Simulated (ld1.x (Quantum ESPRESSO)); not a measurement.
**Configuration tests for In (Z = 49) (RRKJ)**

* Element: In (Z = 49)
* Generator: ld1.x (Quantum ESPRESSO) 7.5
* Type: norm-conserving RRKJ (Kleinman–Bylander form)
* Functional: PW91
* Relativity: non-relativistic
* Frozen core: [Ar] 3d10
* Valence charge: 21
* Reference configuration: 4s2 4p6 4d10 5s2 5p1
* Partial waves: 4s (bound): rc 0.95 bohr; 4d (bound): rc 1.20 bohr; 4p (bound): rc 1.55 bohr
* Local potential: the p channel
* Core correction: a·sin(br)/r model core inside 0.50 bohr
* rho0: 0.001

Occupied shells without a wave of their own: 5p, 5s. They enter only through the test configuration that unscreens the potential, and ld1.x also counts them in the model core charge.

Energies are relative to the spin-unpolarised reference configuration 4s2 4p6 4d10 5s2 5p1; without spin polarisation the order of configurations can differ from experiment.

ld1.x takes every shell without a wave as core, so the model core holds the 5p, 5s electrons as well and exchange and correlation see them twice. This cancels in the reference configuration, but the file is broken for other ones, and its errors say nothing about a proper core correction.

```json
{"valence configuration": "4s2 4p6 4d10 5s2 5p0", "charge": "+1", "ΔE all-electron (eV)": "5.486", "error AE − PS (meV)": "-500"}
{"valence configuration": "4s2 4p6 4d10 5s1 5p0", "charge": "+2", "ΔE all-electron (eV)": "23.947", "error AE − PS (meV)": "-1688"}
{"valence configuration": "4s2 4p6 4d10 5s0 5p0", "charge": "+3", "ΔE all-electron (eV)": "51.171", "error AE − PS (meV)": "-3379"}
{"valence configuration": "4s2 4p6 4d9 5s2 5p2", "charge": "0", "ΔE all-electron (eV)": "19.478", "error AE − PS (meV)": "+382"}
{"valence configuration": "4s2 4p6 4d10 5s0 5p3", "charge": "0", "ΔE all-electron (eV)": "10.590", "error AE − PS (meV)": "-398"}
{"valence configuration": "4s1 4p6 4d10 5s2 5p1", "charge": "+1", "ΔE all-electron (eV)": "118.655", "error AE − PS (meV)": "+38"}
{"valence configuration": "4s2 4p6 4d9 5s2 5p1", "charge": "+1", "ΔE all-electron (eV)": "26.399", "error AE − PS (meV)": "-17"}
```

Levels in the configuration 4s2 4p6 4d10 5s0 5p3:

```tsv
level	all-electron (eV)	pseudo (eV)
4s	-113.701	-113.475
4p	-79.070	-78.840
4d	-22.584	-22.385
5p	-3.835	-3.983
```

The potential misses its own reference levels by up to 0.4 eV.

The run behind this took 1 s of wall time on one thread (processor not recorded).
